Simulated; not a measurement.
The numbers below are computed, except where a source is named.
Ds I, configuration [Rn] 5f14 6d9 7s1 (a chosen configuration; the ground configuration is not known). Level of theory: scalar-relativistic Kohn-Sham, Wu-Cohen GGA, spin-polarised, spherical densities, point nucleus; open shells are filled with parallel spins first (spin-orbit coupling, left out, can overturn this in heavy ions) (a radial shooting solver on a logarithmic mesh with Libxc functionals).

Normalised radial functions P(r) = r R(r), r in bohr:

r            6p up
0.0004582   0.0017
0.0005377   0.0021
0.000626    0.0027
0.0007346   0.0034
0.0008552   0.0043
0.001004    0.0055
0.001168    0.0069
0.001371    0.0088
0.001596    0.0111
0.001873    0.0140
0.00218     0.0176
0.002559    0.0223
0.002979    0.0278
0.003496    0.0350
0.00407     0.0434
0.004776    0.0541
0.00556     0.0663
0.006524    0.0816
0.007595    0.0986
0.008913    0.1188
0.01038     0.1400
0.01218     0.1635
0.01429     0.1866
0.01664     0.2061
0.01952     0.2206
0.02273     0.2248
0.02667     0.2141
0.03105     0.1848
0.03644     0.1303
0.04242     0.0553
0.04978    -0.0437
0.05795    -0.1455
0.068      -0.2412
0.07917    -0.2965
0.0929     -0.2908
0.1082     -0.2085
0.1269     -0.0454
0.1478      0.1496
0.1734      0.3331
0.2019      0.4154
0.2369      0.3472
0.2758      0.1308
0.3236     -0.1901
0.3798     -0.4786
0.4421     -0.5955
0.5188     -0.4741
0.604      -0.1439
0.7088      0.3195
0.8251      0.7308
0.9683      1.0118
1.127       1.0859
1.323       0.9831
1.54        0.7801
1.807       0.5362
2.104       0.3325
2.469       0.1762
2.874       0.0843
3.373       0.0331
3.927       0.0115
4.608       0.0031
5.364       0.0007
6.295       0.0001
7.329       0.0000
8.6         0.0000

6p up: eigenvalue -52.852 eV, 4 radial nodes at r = 0.0465, 0.132, 0.295, 0.636 bohr, <r> = 1.23 bohr, 90 % of the charge inside 1.76 bohr.

The calculation behind this took 0.58 s on one thread (processor not recorded).
